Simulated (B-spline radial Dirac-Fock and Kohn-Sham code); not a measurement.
# Form factor and incoherent scattering function of Rn⁷⁺

System: radon as Rn⁷⁺ in the configuration [Xe] 4f14 5d10 6s1.

These are calculated numbers from a radial B-spline solver; the model is configuration-average Dirac-Fock orbitals. f₀ is the Fourier transform of the spherical electron density, S the Waller-Hartree incoherent function, and s = sin θ/λ.

```tsv
s (Å⁻¹)	f₀	S
0	79.000	0.000
0.07	77.998	0.985
0.09	77.362	1.579
0.11	76.587	2.275
0.13	75.685	3.047
0.16	74.122	4.300
0.19	72.352	5.611
0.24	69.075	7.815
0.29	65.578	9.972
0.36	60.648	12.905
0.44	55.344	16.159
0.53	50.073	19.688
0.65	44.246	24.126
0.8	38.490	29.101
0.98	32.977	33.998
1.19	27.681	38.500
1.46	22.331	43.289
1.79	17.943	48.316
2.18	14.976	53.385
2.67	12.651	58.393
3.27	10.198	62.659
4	7.681	66.149
4.89	5.801	69.112
```

f₀ starts at the number of electrons, 79, and has fallen to half at s ≈ 0.77 Å⁻¹. The sum of ⟨r²⟩ over the electrons is 28.23 bohr².
